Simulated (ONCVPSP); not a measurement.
## PBE ONCV dataset for Pr (Z = 59), scalar-relativistic all-electron reference.

Input for ONCVPSP 4.0.1:

```
# ATOM AND REFERENCE CONFIGURATION
# atsym  z   nc   nv     iexc    psfile
  Pr 59.00    9    5        4      upf
#
#   n    l    f
    1    0    2.00
    2    0    2.00
    2    1    6.00
    3    0    2.00
    3    1    6.00
    3    2   10.00
    4    0    2.00
    4    1    6.00
    4    2   10.00
    4    3    3.00
    5    0    2.00
    5    1    6.00
    6    0    1.00
    6    1    1.00
#
# PSEUDOPOTENTIAL AND OPTIMIZATION
# lmax
    3
#
#   l,   rc,      ep,       ncon, nbas, qcut
    0    2.40    0.00    4    9    6.60
    1    3.50    0.00    3    7    4.50
    2    2.95    0.03    5    8    2.80
    3    1.20    0.00    4    9   13.90
#
# LOCAL POTENTIAL
# lloc, lpopt,  rc(5),   dvloc0
    4    4    0.90   -1.00
#
# VANDERBILT-KLEINMAN-BYLANDER PROJECTORs
# l, nproj, debl
    0    3    0.90
    1    3    1.20
    2    1    1.70
    3    3    3.90
#
# MODEL CORE CHARGE
# icmod, fcfact, rcfact
    3    3.75    1.60
#
# LOG DERIVATIVE ANALYSIS
# epsh1, epsh2, depsh
   -3.00    5.00    0.02
#
# OUTPUT GRID
# rlmax, drl
    6.00    0.01
#
# TEST CONFIGURATIONS
# ncnf
    4
# nvcnf
#   n    l    f
    5
    4    3    3.00
    5    0    2.00
    5    1    6.00
    6    0    2.00
    6    1    0.00
#
    5
    4    3    3.00
    5    0    2.00
    5    1    6.00
    6    0    1.00
    6    1    0.00
#
    5
    4    3    3.00
    5    0    2.00
    5    1    6.00
    6    0    0.00
    6    1    0.00
#
    5
    4    3    3.00
    5    0    2.00
    5    1    6.00
    6    0    1.50
    6    1    0.00
#
```

Command:

```bash
oncvpsp.x < Pr.dat > Pr.out
```

Resulting log (shortened: citation, most of the input echo, consistency checks and plot data are left out):

```
ONCVPSP  (Optimized Norm-Conservinng Vanderbilt PSeudopotential)
scalar-relativistic version 4.0.1

#   n    l    f        energy (Ha)
    1    0    2.00    -1.5368095E+03
    2    0    2.00    -2.4726807E+02
    2    1    6.00    -2.2124193E+02
    3    0    2.00    -5.3377855E+01
    3    1    6.00    -4.5135973E+01
    3    2   10.00    -3.3570411E+01
    4    0    2.00    -1.0642839E+01
    4    1    6.00    -7.9508816E+00
    4    2   10.00    -4.1023314E+00
    4    3    3.00    -8.7467883E-02
    5    0    2.00    -1.4777286E+00
    5    1    6.00    -8.3215556E-01
    6    0    1.00    -1.5066276E-01
    6    1    1.00    -6.5317768E-02

Reference configufation results
  iterations    34
  all-electron total energy (Ha)   -9.23724730D+03

Begin loop to  construct optimized pseudo wave functions
and semi-local pseudopoentials for all angular momenta

   Wellstate for l =  0  n =  7
     eigenvalue =   0.7493
     asymptotic potential =   1.2493
     half-point radius =  4.9852

Calculating optimized projector #   1

 for l=   0

    Fraction of norm inside rc  0.947594
    Optimizing pswf for qcut=   6.60 a_B^-1,  ecut=  21.77 Ha
    Residual kinetic energy error=  4.93D-09 Ha

    Energy error per electron        Cutoff
         Ha          eV             Ha
         0.01000     0.27211        8.69
         0.00100     0.02721       11.75
         0.00010     0.00272       14.24
         0.00001     0.00027       16.30

Calculating optimized projector #   2

 for l=   0

    Fraction of norm inside rc  0.061578
    Optimizing pswf for qcut=   6.60 a_B^-1,  ecut=  21.77 Ha
    Residual kinetic energy error=  2.03D-09 Ha

    Energy error per electron        Cutoff
         Ha          eV             Ha
         0.01000     0.27211        6.37
         0.00100     0.02721       10.27
         0.00010     0.00272       13.11
         0.00001     0.00027       15.43

Calculating optimized projector #   3

 for l=   0

    Fraction of norm inside rc  0.145609
    Optimizing pswf for qcut=   6.60 a_B^-1,  ecut=  21.77 Ha
    Residual kinetic energy error=  8.28D-09 Ha

    Energy error per electron        Cutoff
         Ha          eV             Ha
         0.01000     0.27211        8.74
         0.00100     0.02721       12.24
         0.00010     0.00272       15.01
         0.00001     0.00027       17.13

   Wellstate for l =  1  n =  8
     eigenvalue =   1.1347
     asymptotic potential =   1.6347
     half-point radius =  6.7786

Calculating optimized projector #   1

 for l=   1

    Fraction of norm inside rc  0.986806
    Optimizing pswf for qcut=   4.50 a_B^-1,  ecut=  10.14 Ha
    Residual kinetic energy error=  2.83D-09 Ha

    Energy error per electron        Cutoff
         Ha          eV             Ha
         0.01000     0.27211        4.07
         0.00100     0.02721        5.42
         0.00010     0.00272        6.60
         0.00001     0.00027        7.62

Calculating optimized projector #   2

 for l=   1

    Fraction of norm inside rc  0.092527
    Optimizing pswf for qcut=   4.50 a_B^-1,  ecut=  10.14 Ha
    Residual kinetic energy error=  3.84D-09 Ha

    Energy error per electron        Cutoff
         Ha          eV             Ha
         0.01000     0.27211        2.64
         0.00100     0.02721        4.18
         0.00010     0.00272        5.36
         0.00001     0.00027        6.36

Calculating optimized projector #   3

 for l=   1

    Fraction of norm inside rc  0.198753
    Optimizing pswf for qcut=   4.50 a_B^-1,  ecut=  10.14 Ha
    Residual kinetic energy error=  5.93D-07 Ha

    Energy error per electron        Cutoff
         Ha          eV             Ha
         0.01000     0.27211        4.20
         0.00100     0.02721        5.42
         0.00010     0.00272        6.51
         0.00001     0.00027        7.48

WARNING wellstate: moderately localized bound state found for n= 5 l=  2
WARNING scattering state with energy  0.05000000
WARNING will be used for the first projector

   Wellstate for l =  2  n =  6
     eigenvalue =   0.0500
     asymptotic potential =   0.5500
     half-point radius = 18.0809

Calculating optimized projector #   1

 for l=   2

    Fraction of norm inside rc  0.102911
    Optimizing pswf for qcut=   2.80 a_B^-1,  ecut=   3.91 Ha
    Residual kinetic energy error=  3.70D-03 Ha

    Energy error per electron        Cutoff
         Ha          eV             Ha
         0.01000     0.27211        3.11
         0.00100     0.02721        5.44
         0.00010     0.00272       19.55
         0.00001     0.00027       24.59

   Wellstate for l =  3  n =  6
     eigenvalue =   3.8125
     asymptotic potential =   4.3125
     half-point radius =  2.6380

   Wellstate for l =  3  n =  7
     eigenvalue =   7.7125
     asymptotic potential =   8.2125
     half-point radius =  2.4705

Calculating optimized projector #   1

 for l=   3

    Fraction of norm inside rc  0.632747
    Optimizing pswf for qcut=  13.90 a_B^-1,  ecut=  96.66 Ha
    Residual kinetic energy error=  7.57D-05 Ha

    Energy error per electron        Cutoff
         Ha          eV             Ha
         0.01000     0.27211       70.86
         0.00100     0.02721       81.71
         0.00010     0.00272       94.70

Calculating optimized projector #   2

 for l=   3

    Fraction of norm inside rc  0.084629
    Optimizing pswf for qcut=  13.90 a_B^-1,  ecut=  96.66 Ha
    Residual kinetic energy error=  7.49D-05 Ha

    Energy error per electron        Cutoff
         Ha          eV             Ha
         0.01000     0.27211       73.62
         0.00100     0.02721       85.37
         0.00010     0.00272       95.81
         0.00001     0.00027      213.52

Calculating optimized projector #   3

 for l=   3

    Fraction of norm inside rc  0.092809
    Optimizing pswf for qcut=  13.90 a_B^-1,  ecut=  96.66 Ha
    Residual kinetic energy error=  4.40D-04 Ha

    Energy error per electron        Cutoff
         Ha          eV             Ha
         0.01000     0.27211       80.64
         0.00100     0.02721       93.10
         0.00010     0.00272      122.71
         0.00001     0.00027      224.49

Construct Vanderbilt / Kleinmman-Bylander projectors

B matrix Hermiticity error, ll=   0
   1   2    8.8225E-05
   1   3   -2.0523E-04
   2   3    2.9589E-05

  Orthonormal projector coefficients  1.5204E+01  2.7115E+00  3.1837E-01

B matrix Hermiticity error, ll=   1
   1   2    2.9777E-05
   1   3    1.2791E-04
   2   3   -2.6365E-05

  Orthonormal projector coefficients  1.0355E+01  9.7456E-01  8.8788E-02

B matrix Hermiticity error, ll=   3
   1   2   -6.0738E-04
   1   3    7.3574E-04
   2   3    3.5756E-04

  Orthonormal projector coefficients -2.0976E+01 -1.0197E+01 -2.6106E+00

Model core correction analysis
  based on d2Exc/dn_idn_j

d2excae - all-electron derivatives

   -1.661301D-02   -1.366166D-02   -1.100269D-02   -2.282139D-03
   -9.858075D-04
   -1.366132D-02   -2.568553D-02   -2.243543D-02   -1.799698D-03
   -9.017699D-04
   -1.100235D-02   -2.243537D-02   -2.277379D-02   -3.064829D-03
   -1.011220D-03
   -2.281756D-03   -1.798941D-03   -3.063451D-03   -2.607084D-02
   -1.990153D-02
   -9.853807D-04   -9.016680D-04   -1.010871D-03   -1.988654D-02
   -2.427102D-02

d2excps - pseudofunction derivatives with no core correction

   -5.355339D-02   -2.323165D-02   -1.771900D-02   -3.195006D-03
   -1.451633D-03
   -2.323374D-02   -2.883050D-02   -2.427758D-02   -2.107332D-03
   -1.022296D-03
   -1.772054D-02   -2.427792D-02   -2.318322D-02   -3.354287D-03
   -1.072524D-03
   -3.194903D-03   -2.106657D-03   -3.352940D-03   -2.606576D-02
   -1.989951D-02
   -1.451349D-03   -1.022229D-03   -1.072181D-03   -1.988452D-02
   -2.426846D-02

rms 2nd derivative error    8.142218E-03

rmatch, rhocmatch    1.1055    5.2003

Teter function model core charge with specified parameters

d2excps - pseudofunction derivatives with core correction

   -3.051969D-02   -1.518908D-02   -1.226955D-02   -2.498466D-03
   -1.099783D-03
   -1.518916D-02   -2.051932D-02   -1.832661D-02   -1.586011D-03
   -6.980547D-04
   -1.226952D-02   -1.832655D-02   -1.872358D-02   -2.983397D-03
   -8.499016D-04
   -2.498129D-03   -1.585270D-03   -2.982029D-03   -2.596332D-02
   -1.986642D-02
   -1.099378D-03   -6.979353D-04   -8.495480D-04   -1.985135D-02
   -2.425061D-02

rms 2nd derivative error    3.337701E-03

Pseudoatom total energy  -47.936570

Diagnostic tests using Vanderbilt-Kleinman-Bylander pseudopotentials
  1 or more projectors used as specified by nproj input data

   l    rcore       rmatch      e in        delta e   norm test  slope test

   0   2.4059108   2.4789595  -1.4777286   0.0000008   1.0001098   1.0001053
   0   2.4059108   2.4789595  -0.1506628   0.0000011   1.0000224   1.0000178
   0   2.4059108   2.4789595   0.7493372   0.0000135   1.0001560   1.0001560

   1   3.5071336   3.6136178  -0.8321556   0.0000001   1.0000764   1.0000715
   1   3.5071336   3.6136178  -0.0653178   0.0000003   1.0000099   1.0000061
   1   3.5071336   3.6136178   1.1346822  -0.0000024   1.0001707   1.0001707

   2   2.9662575   3.0563195   0.0500000   0.0000000   1.0000001   1.0000001

   3   1.2020257   1.2385218  -0.0874679   0.0000210   1.0002105   1.0001252
   3   1.2020257   1.2385218   3.8125321   0.0001840   1.0004805   1.0004805
   3   1.2020257   1.2385218   7.7125321   0.0003639   1.0006520   1.0006520

 Testing for bound ghosts
   n   l    E NL Schr. Eq   E Basis Diag.   E Cutoff

       0                       -7.165678     77.67  WARNING - GHOST(-)
   1   0       -1.477728       -1.477726     77.67
   2   0       -0.150662       -0.126656     77.67

   2   1       -0.832155       -0.831917     24.86
   3   1       -0.065317       -0.057575     24.86

   3   2       -0.106993       -0.105288     29.64

   4   3       -0.087447       -0.073820    422.44

 Testing for highly-localized positive-energy ghosts
       l    <radius>/rc     E Basis Diag.   E Cutoff

       1        0.154542        1.700416     24.86  WARNING - GHOST(+)

Test configuration 0

   n   l     f        eae           eps        diff
   1   0  2.0000-1536.80951103
   2   0  2.0000 -247.26806941
   2   1  6.0000 -221.24192665
   3   0  2.0000  -53.37785525
   3   1  6.0000  -45.13597310
   3   2 10.0000  -33.57041056
   4   0  2.0000  -10.64283874
   4   1  6.0000   -7.95088157
   4   2 10.0000   -4.10233141
   4   3  3.0000   -0.08746788   -0.08744689    2.10D-05
   5   0  2.0000   -1.47772864   -1.47772786    7.83D-07
   5   1  6.0000   -0.83215556   -0.83215548    8.51D-08
   6   0  1.0000   -0.15066276   -0.15066165    1.11D-06
   6   1  1.0000   -0.06531777   -0.06531744    3.24D-07

    Total energies and differences
      AE_ref= -9.23724730D+03  AE_tst= -9.23724730D+03  dif=  0.00D+00
      PS_ref= -4.79365702D+01  PS_tst= -4.79365702D+01  dif= -1.85D-13
      PSP excitation error=  1.85D-13

Test configuration 1

   n   l     f        eae           eps        diff
   1   0  2.0000-1536.76774690
   2   0  2.0000 -247.22674078
   2   1  6.0000 -221.20054891
   3   0  2.0000  -53.33722311
   3   1  6.0000  -45.09532760
   3   2 10.0000  -33.52968810
   4   0  2.0000  -10.60181603
   4   1  6.0000   -7.90974107
   4   2 10.0000   -4.06098225
   4   3  3.0000   -0.04596649   -0.04604542   -7.89D-05
   5   0  2.0000   -1.43421894   -1.43440670   -1.88D-04
   5   1  6.0000   -0.78911608   -0.78931714   -2.01D-04
   6   0  2.0000   -0.12722696   -0.12720907    1.79D-05

    Total energies and differences
      AE_ref= -9.23724730D+03  AE_tst= -9.23733116D+03  dif= -8.39D-02
      PS_ref= -4.79365702D+01  PS_tst= -4.80199939D+01  dif= -8.34D-02
      PSP excitation error= -4.30D-04

Test configuration 2

   n   l     f        eae           eps        diff
   1   0  2.0000-1536.98136812
   2   0  2.0000 -247.43930077
   2   1  6.0000 -221.41326339
   3   0  2.0000  -53.54830263
   3   1  6.0000  -45.30643902
   3   2 10.0000  -33.74093848
   4   0  2.0000  -10.81340060
   4   1  6.0000   -8.12153703
   4   2 10.0000   -4.27314054
   4   3  3.0000   -0.25833118   -0.25844036   -1.09D-04
   5   0  2.0000   -1.64948049   -1.64956854   -8.81D-05
   5   1  6.0000   -1.00395780   -1.00401860   -6.08D-05
   6   0  1.0000   -0.29698173   -0.29698083    8.95D-07

    Total energies and differences
      AE_ref= -9.23724730D+03  AE_tst= -9.23712024D+03  dif=  1.27D-01
      PS_ref= -4.79365702D+01  PS_tst= -4.78096701D+01  dif=  1.27D-01
      PSP excitation error=  1.61D-04

Test configuration 3

   n   l     f        eae           eps        diff
   1   0  2.0000-1537.23512371
   2   0  2.0000 -247.69144818
   2   1  6.0000 -221.66558843
   3   0  2.0000  -53.79855683
   3   1  6.0000  -45.55672942
   3   2 10.0000  -33.99140579
   4   0  2.0000  -11.06404509
   4   1  6.0000   -8.37239206
   4   2 10.0000   -4.52433083
   4   3  3.0000   -0.50858180   -0.50889492   -3.13D-04
   5   0  2.0000   -1.90246434   -1.90256703   -1.03D-04
   5   1  6.0000   -1.25471315   -1.25473023   -1.71D-05

    Total energies and differences
      AE_ref= -9.23724730D+03  AE_tst= -9.23672974D+03  dif=  5.18D-01
      PS_ref= -4.79365702D+01  PS_tst= -4.74189938D+01  dif=  5.18D-01
      PSP excitation error= -1.91D-05

Test configuration 4

   n   l     f        eae           eps        diff
   1   0  2.0000-1536.86896240
   2   0  2.0000 -247.32752676
   2   1  6.0000 -221.30141032
   3   0  2.0000  -53.43732301
   3   1  6.0000  -45.19544324
   3   2 10.0000  -33.62986923
   4   0  2.0000  -10.70218428
   4   1  6.0000   -8.01021537
   4   2 10.0000   -4.16164152
   4   3  3.0000   -0.14686704   -0.14694270   -7.57D-05
   5   0  2.0000   -1.53656043   -1.53668634   -1.26D-04
   5   1  6.0000   -0.89142691   -0.89154809   -1.21D-04
   6   0  1.5000   -0.20946114   -0.20943486    2.63D-05

    Total energies and differences
      AE_ref= -9.23724730D+03  AE_tst= -9.23724671D+03  dif=  5.94D-04
      PS_ref= -4.79365702D+01  PS_tst= -4.79360709D+01  dif=  4.99D-04
      PSP excitation error=  9.50D-05
```

Note: ghosts flagged at negative energy: s at -195.0 eV; GHOST(+) flagged for p at 46.3 eV. A true bound ghost makes a file unfit for plane-wave use.

The run took about 9.2 s on one core of a shared server CPU.
